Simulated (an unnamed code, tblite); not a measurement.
Cost and result up the ladder for S-phenyldibenzothiophenium benzoate, `O=C([O-])c1ccccc1.c1ccc(-[s+]2c3ccccc3c3ccccc32)cc1` (46 atoms). The state is a singlet with charge 0. Geometry: r2SCAN-D4/def2-SVP.

Cartesian coordinates in Å:
```
O -0.115 -0.870 -2.122
C 0.747 -1.460 -1.448
O 1.107 -1.182 -0.251
C 1.470 -2.640 -2.074
C 1.183 -3.002 -3.398
C 1.837 -4.085 -3.990
C 2.782 -4.817 -3.262
C 3.071 -4.461 -1.940
C 2.419 -3.375 -1.349
H 0.438 -2.411 -3.937
H 1.611 -4.363 -5.025
H 3.293 -5.667 -3.725
H 3.809 -5.034 -1.369
H 2.626 -3.072 -0.320
C -0.594 3.244 4.813
C 0.496 2.373 4.875
C 0.764 1.514 3.803
C -0.064 1.542 2.678
S 0.410 0.371 1.338
C 0.457 1.524 -0.025
C 1.514 2.377 -0.310
C 1.389 3.199 -1.435
C 0.235 3.142 -2.231
C -0.808 2.267 -1.928
C -0.706 1.432 -0.810
C -1.656 0.445 -0.306
C -2.906 0.080 -0.820
C -3.654 -0.904 -0.174
C -3.175 -1.538 0.982
C -1.931 -1.191 1.516
C -1.211 -0.201 0.861
C -1.159 2.410 2.606
C -1.420 3.261 3.681
H -0.806 3.914 5.651
H 1.140 2.358 5.759
H 1.613 0.824 3.841
H 2.410 2.403 0.314
H 2.200 3.883 -1.696
H 0.158 3.786 -3.111
H -1.689 2.211 -2.572
H -3.277 0.546 -1.737
H -4.625 -1.197 -0.584
H -3.771 -2.316 1.466
H -1.537 -1.684 2.408
H -1.800 2.420 1.720
H -2.274 3.943 3.637
```

The unnamed code on 2 threads of AMD EPYC 7R13 on a shared host and a share (18 GiB) of an NVIDIA H100 80GB HBM3. Times are rough, summed over both states, and most runs start from the orbitals of an earlier one. PBE0-D4/def2-TZVP serves as the yardstick here, not as an exact answer. The other state is a triplet.

The xTB rows come from tblite. Single mean-field runs in def2-TZVP are fitted with def2-universal-jkfit. HOMO above LUMO, or a gap near zero within one spin, warns that the state may not be the lowest or that an electron is smeared out. In the singlet geometry the species has come apart into loosely held pieces. In the triplet geometry the species has come apart into loosely held pieces.

xTB has no spin-polarisation term.

```csv
level,functions,wall time
GFN2-xTB,135,-
GFN1-xTB,153,-
PBE-D4/def2-TZVP (with forces),982,35 s
PBE0-D4/def2-TZVP (with forces),982,45 s
```

Question: Estimate what each level gives for the vertical triplet (eV).

Answer: 
```tsv
level	vertical triplet (eV)	difference from PBE0-D4/def2-TZVP (eV)	remarks
GFN2-xTB	2.81	-0.52	–
GFN1-xTB	2.88	-0.45	–
PBE-D4/def2-TZVP (with forces)	2.98	-0.35	gap within one spin near zero (triplet)
PBE0-D4/def2-TZVP (with forces)	3.33	0.00	–
```
